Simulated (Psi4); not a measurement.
Al$_{2}$Cl$_{4}$F$_{2}$, singlet, geometry from GFN2-xTB (such geometries of metal compounds can be far from the true shape), with bond 4-1 at 1.8 times its length.

The Psi4 input:
```
memory 2 GB

molecule mol {
0 1
Al    1.464193   -0.010430    0.005977
Al   -1.464193    0.010430   -0.005977
F     0.008244    1.158361    0.001778
Cl    2.742072   -0.024726    3.394627
Cl    2.189512   -0.012710   -1.870747
F    -0.008244   -1.158361   -0.001778
Cl   -2.189512    0.012710    1.870747
Cl   -2.174126    0.018372   -1.888560
}

set {
  basis sto-3g
  reference rhf
  stability_analysis check
  scf_type pk
}

energy('scf')
print_variables()
```

Task: Estimate the dipole moment that HF/STO-3G (Psi4) returns for this input.

Result: 6.32 D

Task: What is the computed nuclear repulsion energy (HF/STO-3G)?

Result: 869.8429 Eh

Task: Estimate the total energy that HF/STO-3G returns for this input.

Result: -2492.7647 Eh

Task: What is the computed number of basis functions (HF/STO-3G)?

Result: 64
